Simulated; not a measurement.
Reaction (redistribution): `O[Si](F)(Cl)Cl` + `C#[C][Ge]([F])([F])[F]` → `C#C[Si](F)(Cl)Cl` + `[OH][Ge]([F])([F])[F]`

Gas-phase electronic energies from the program, PBE0-D4/def2-TZVP geometries. CBS: MP2 limit from def2 TZ/QZ plus the TZ coupled-cluster correction, frozen cores. DFT in def2-TZVPP. HSE06 is defined as in plane-wave codes. For Ge outer-core shells are correlated without core-valence functions, which leaves a few kJ/mol of doubt a bond. Scalar relativity is left out up to krypton. One conformer a species, not always the lowest.

```
                 species  HSE06-D4 energy (Eh)
        `O[Si](F)(Cl)Cl`           -1385.29404
`C#[C][Ge]([F])([F])[F]`           -2452.91064
      `C#C[Si](F)(Cl)Cl`           -1386.14390
 `[OH][Ge]([F])([F])[F]`           -2452.04193
```

Question: Work out ΔE.

Answer: ΔE = (-1386.14390) + (-2452.04193) − (-1385.29404) − (-2452.91064) = 0.01885 Eh = +49.5 kJ/mol. CCSD(T)/CBS gives +53.4 kJ/mol.

Question: What do rigid-rotor, harmonic-oscillator terms from PBE0-D4/def2-TZVP frequencies (298.15 K, 1 bar) make of the CCSD(T)/CBS value? (An estimate is asked.)

Answer: Computed: ΔZPE = -0.6 kJ/mol, ΔH = +53.2 kJ/mol, ΔS = 14 J/(mol·K), ΔG = +48.9 kJ/mol.

Largest T1 diagnostic among the species: 0.013.

At CCSD(T), def2-SVP lies −11.6 kJ/mol from the extrapolated value and def2-TZVPP −0.7 kJ/mol. From BLYP to BHLYP (50 % exact exchange), in def2-TZVPP and without D4, ΔE moves by +8.1 kJ/mol.

Wall times of runs on species here (6 to 7 atoms): PBE0-D4/def2-TZVPP single point (4 runs), 1.6 to 4 s each; CCSD(T)/def2-SVP single point (4 runs), 2.1 to 9.5 s each; PBE0-D4/def2-TZVP relaxation (4 runs), 15 to 54 s each; CCSD(T)/def2-TZVPP single point (4 runs), 30 s to 3.3 min each. They ran on 2 to 4 threads of Arm Neoverse V1 (where recorded). Some hosts were shared, so the times are rough. The program was a development build.
